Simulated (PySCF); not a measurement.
## Nuclear quadrupole coupling in `C#CC[C@@H]1C[SiH2]C=C[S@@]1=O`

Compound: C7H10OSSi.
Cartesian coordinates in Å at the GFN2-xTB level; atoms count from 1:
```
atom  x, y, z in Å
C1     3.5851   -0.1298   -1.4891
C2     2.7512   -0.6021   -0.7731
C3     1.7074   -1.1513    0.0695
C4     0.3534   -0.5245   -0.2618
C5     0.2689    0.9571    0.0227
Si6   -1.5098    1.5224    0.4997
C7    -2.6439    0.2500   -0.3356
C8    -2.2963   -1.0187   -0.2723
S9    -0.9154   -1.3631    0.8315
O10   -1.1186   -0.3309    1.8776
H11    4.3295    0.2762   -2.1064
H12    1.6650   -2.2361   -0.0770
H13    1.9501   -0.9560    1.1188
H14    0.0719   -0.7565   -1.2906
H15    0.9329    1.1991    0.8512
H16    0.6279    1.5075   -0.8453
H17   -1.8052    1.9726    1.8494
H18   -1.7315    2.7016   -0.3802
H19   -3.4788    0.5617   -0.9446
H20   -2.7489   -1.8683   -0.7571
```

Field gradients from the PBE0/pcSseg-1 density (PySCF, non-relativistic), principal values in atomic units, ordered |Vxx| ≤ |Vyy| ≤ |Vzz|:

```json
{"atom": "S9", "Vxx": "0.6619", "Vyy": "1.2501", "Vzz": "-1.9120"}
{"atom": "O10", "Vxx": "-0.8363", "Vyy": "-0.8843", "Vzz": "1.7207"}
```

Task: Find the asymmetry η = (Vxx − Vyy)/Vzz and the couplings χ = eQV/h (234.96 MHz × Q in barn × V in au), with Q(33S) = −0.0678 b, Q(17O) = −0.0256 b.

Result: 
```tsv
atom	environment	nucleus	η	χzz (MHz)	χxx (MHz)	χyy (MHz)
S9	sulfinyl sulfur	33S	0.31	30.46	-10.54	-19.92
O10	sulfinyl oxygen	17O	0.03	-10.35	5.03	5.32
```

The gradient is axial or nearly so (η below 0.05) at O10. The tensor is traceless: Vxx + Vyy + Vzz = 0.

Task: What is Vzz at O10 in SI units (1 au = 9.71736 × 10²¹ V/m²)?

Result: 1.7207 au = 16.720 × 10²¹ V/m².

Task: What couplings would deuterons (Q(2H) = 0.00286 b) have in place of the hydrogens, at this geometry?

Result: 
```tsv
atom	bonded to	bond length (Å)	Vzz (au)	η	χzz (kHz)
H11	C1	1.049	0.3972	0.00	267
H12	C3	1.095	0.2938	0.04	197
H13	C3	1.095	0.2931	0.03	197
H14	C4	1.092	0.2972	0.02	200
H15	C5	1.089	0.3130	0.07	210
H16	C5	1.089	0.3155	0.05	212
H17	Si6	1.453	0.1719	0.06	115
H18	Si6	1.488	0.1447	0.02	97
H19	C7	1.079	0.3343	0.01	225
H20	C8	1.078	0.3335	0.06	224
```

The structure is a single GFN2-xTB conformer in the gas phase; no vibrational or solvent corrections. GFN2-xTB bond lengths can be off by several hundredths of an ångström, more for odd bonds, and the gradients follow them. A larger basis could move these couplings by a tenth or more.

Cost: the PBE0/pcSseg-1 NMR shielding run behind this (20 atoms in its input) took 65 s on one thread of Arm Neoverse V1, with a peak memory of 1 GiB. The host was shared with other jobs, which can slow a run.
